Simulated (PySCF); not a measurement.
The vertical singlet excitations below were computed for one of the candidates. Computed with PySCF, TDDFT CAM-B3LYP/def2-SVPD, vertical, gas phase, core orbitals frozen in the response. Geometries: PBE0-D3(BJ)/def2-SVP, one conformer each.

```tsv
state	E (eV)	f	main configurations (H = HOMO, L = LUMO)
S1	4.78	0.338	H→L (96%)
S2	5.20	0.0001	H-2→L (91%)
S3	5.66	0.018	H-1→L (84%), H→L+3 (9%)
S4	5.96	0.0000	H→L+1 (68%), H→L+2 (16%)
S5	6.47	0.0090	H→L+2 (73%), H→L+1 (12%), H→L+4 (9%)
S6	6.68	0.0003	H-1→L+1 (63%), H-1→L+2 (14%), H-1→L+8 (10%)
```

Orbital energies (eV): HOMO-3 -10.80, HOMO-2 -9.48, HOMO-1 -9.37, HOMO -7.96, LUMO -0.58, LUMO+1 1.06, LUMO+2 1.33.

**Question.** Which structure fits?
A. `C1=CSCCC1`
B. `n1cc(sc1)C=C`
C. `C=Nc1ccsc1`

**Answer.** B. Its S1 lies at 4.78 eV; the nearest of the others has S1 at 5.20 eV. S1 is HOMO→LUMO (96%). Löwdin shares by element: HOMO carbon 70% or more (atoms not listed hold the other 30%); LUMO carbon 44% or more, sulfur 15% (atoms not listed hold the other 40%). At the same level the other candidates give, for their lowest levels:
- `C1=CSCCC1`: 5.20 eV (f 0.036); 5.62 eV (f 0.047); 5.76 eV (f 0.095); 6.35 eV (f 0.043); 6.56 eV (f 0.011); T1 3.74 eV; HOMO -7.18, LUMO 1.11 eV
- `C=Nc1ccsc1`: 4.33 eV (f 0.065); 5.31 eV (f 0.002); 5.47 eV (f 0.104); 5.92 eV (f 0.119); 6.05 eV (f 0.104); T1 3.24 eV; HOMO -7.84, LUMO -0.16 eV

The values belong to the conformer `[CH2:1]=[CH:2][c:3]1[cH:4][n:5][cH:6][s:7]1`: C1–C2–C3–C4 180°.
Triplets come from the Tamm–Dancoff approximation.

Cost: 3 timed runs behind this (TDDFT CAM-B3LYP/def2-SVPD; inputs of 12 to 14 atoms) took 33 s to 1.8 min of wall time each, on one thread of Arm Neoverse V1 (where recorded). Some hosts were shared with other jobs.
